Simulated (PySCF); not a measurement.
**Spinor energies of Fm⁹⁶⁺ (fermium, charge +96)**

Start: [He] 2s2. Calculated with PySCF 2.14 in an uncontracted even-tempered set (16 s from 26 bohr⁻², ratio 2.6; 14 p from 34 bohr⁻², ratio 2.6; 7 d from 35 bohr⁻², ratio 2.8; 4 f from 650 bohr⁻², ratio 2.8): generalised Hartree-Fock with the X2C-1e Hamiltonian and a Gaussian nucleus; spin-orbit coupling (SO) screened by Boettger's factors.

| spinor shell | electrons | ε, screened SO (eV) | weight of nominal j (screened SO) | rms radius, screened SO (bohr) |
| --- | --- | --- | --- | --- |
| 1s1/2 | 2 | -157238.6 | 1.000 | 0.0133 |
| 2s1/2 | 2 | -40033.2 | 1.000 | 0.0524 |

| quantity | screened SO |
| --- | --- |
| E (hartree) | -14716.68853 |
| M_J | 0 |
| ⟨J²⟩ | 0.000 |
| ⟨L²⟩ | 0.000 |
| ⟨S²⟩ | 0.000 |

Breit and QED terms are absent; they matter most for the inner s and p1/2 levels.

Densities and radii are taken from the X2C orbitals without a picture-change correction, which distorts them close to the nucleus.
